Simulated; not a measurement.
Results of a calculation; reference values are marked as such.
Neutral californium, 98 electrons, occupied as [Rn] 5f10 6d1 7s1 (not the ground configuration). Code: a radial shooting solver on a logarithmic mesh with Libxc functionals. Model: Dirac Kohn-Sham, BLYP, spin-unpolarised, spherical densities, point nucleus; open shells fill j = l - 1/2 first.

Spin-orbit splittings of the eigenvalues, e(l+1/2) - e(l-1/2), with zeta = 2 splitting/(2l+1) and mean radii in bohr:

| shell | occ. | splitting (eV) | zeta (eV) | <r> j=l-1/2 | <r> j=l+1/2 |
|---|---|---|---|---|---|
| 2p | 6 | 5275 | 3516 | 0.04098 | 0.05208 |
| 3p | 6 | 1236 | 823.8 | 0.1249 | 0.1448 |
| 3d | 10 | 240.6 | 96.25 | 0.1244 | 0.1301 |
| 4p | 6 | 332.3 | 221.6 | 0.2858 | 0.3240 |
| 4d | 10 | 59.53 | 23.81 | 0.3183 | 0.3293 |
| 4f | 14 | 16.31 | 4.661 | 0.3132 | 0.3185 |
| 5p | 6 | 84.53 | 56.36 | 0.6087 | 0.6896 |
| 5d | 10 | 12.53 | 5.013 | 0.7581 | 0.7861 |
| 5f | 10 | 1.598 | 0.4564 | 1.192 | 1.253 |
| 6p | 6 | 12.83 | 8.553 | 1.464 | 1.754 |
| 6d | 1 | 0.3366 | 0.1346 | 3.959 | 4.751 |

Time and hardware: the run behind this needed 0.25 s on one thread (processor not recorded).
